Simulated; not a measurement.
The numbers below are computed, except where a source is named.
All-electron atom: O1.25+ in [He] 2s2 2p(up 2.25, down 0.5) (fractional occupations, a model configuration). Code: a radial shooting solver on a logarithmic mesh with Libxc functionals. Model: scalar-relativistic Kohn-Sham, LDA (Slater exchange, Perdew-Wang correlation), spin-polarised, spherical densities, finite nucleus; Fermi nuclear charge, rms radius 2.6991 fm.

Radial electron density D(r) = 4 pi r^2 rho(r):

| r (bohr) | D(r) (e/bohr) | spin D(r) |
|---|---|---|
| 0.01954 | 1.099 | -0.000156 |
| 0.02406 | 1.548 | -0.000165 |
| 0.02939 | 2.121 | -0.000110 |
| 0.03618 | 2.883 | 0.000115 |
| 0.04455 | 3.825 | 0.000733 |
| 0.05485 | 4.922 | 0.00221 |
| 0.067 | 6.058 | 0.00528 |
| 0.08249 | 7.194 | 0.0118 |
| 0.1016 | 8.089 | 0.0249 |
| 0.125 | 8.513 | 0.0497 |
| 0.154 | 8.279 | 0.0946 |
| 0.188 | 7.391 | 0.168 |
| 0.2315 | 5.964 | 0.290 |
| 0.285 | 4.447 | 0.471 |
| 0.3509 | 3.353 | 0.718 |
| 0.4286 | 3.017 | 1.00 |
| 0.5278 | 3.363 | 1.30 |
| 0.6498 | 3.987 | 1.51 |
| 0.8 | 4.317 | 1.56 |
| 0.985 | 3.992 | 1.38 |
| 1.203 | 3.108 | 1.05 |
| 1.481 | 1.954 | 0.660 |
| 1.824 | 0.9733 | 0.331 |
| 2.245 | 0.3705 | 0.128 |
| 2.743 | 0.1090 | 0.0383 |
| 3.377 | 0.02131 | 0.00750 |
| 4.157 | 0.002709 | 0.000919 |

D(r) has 2 maxima, at r = 0.129, 0.806 bohr, and minima at 0.425 bohr, inside which lie 2.19 electrons.

The calculation behind this took 0.06 s (wall time) on one thread (processor not recorded).
